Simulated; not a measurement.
Reactions of `C#CCC[SiH3]`.

Program: an electronic-structure code. Geometries: PBE0-D4/def2-TZVP. ΔE: electronic, gas phase. CCSD(T)/CBS adds triple-zeta CCSD(T) − MP2 to the extrapolated MP2 energy (def2 sets, frozen cores). This one scheme is used for every species, atoms too. Functionals use def2-TZVPP. Open shells (•) are unrestricted, without spin–orbit coupling. Spin–orbit coupling would lower the free atoms: a little for C, Si. One conformer a species, not always the lowest.

```
                                                         reaction  PBE-D4 (kJ/mol)  r2SCAN-D4 (kJ/mol)  PBE0-D4 (kJ/mol)  CCSD(T)/CBS(def2) (kJ/mol)
                                  `C#CCC[SiH3]` → `C=C1CC1[SiH3]`              -17                 -12               -18                          10
                       `C#CCC[SiH3]` + HCl → `C#CCCl` + `C[SiH3]`               20                  21                24                          27
                                `C#CCC[SiH3]` → 4 C• + 8 H• + Si•             5129                5051              5064                        5043
                               `C#CCC[SiH3]` → `C#CCC` + `[SiH2]`              228                 244               236                         225
`C#CCC[SiH3]` + `O=C[SiH](O)Cl` → `O=C[SiH](Cl)O[SiH3]` + `C#CCC`              -98                -111              -105                        -114
                    `C#CCC[SiH3]` + `C=N` → `C=NC[SiH3]` + `C#CC`                3                   4                 7                          12
                                    `C#CCC[SiH3]` → `CC#C[SiH2]C`              -98                -105               -98                         -96
```

Largest T1 diagnostic: 0.014, for `[SiH2]`.

Wall times of runs on species here (2 to 13 atoms): PBE0-D4/def2-TZVPP single point (13 runs), 0.2 to 5.5 s each; r2SCAN-D4/def2-TZVPP single point (13 runs), 0.55 to 7 s each; PBE0-D4/def2-TZVP relaxation (13 runs), 0.65 to 57 s each; PBE0-D4/def2-TZVP vibrational analysis (11 runs), 0.9 s to 3.4 min each. They ran on 2 to 4 threads of various AMD EPYC, Arm Neoverse and Intel Xeon processors (where recorded). Some hosts were shared with other jobs. The program was a development build.
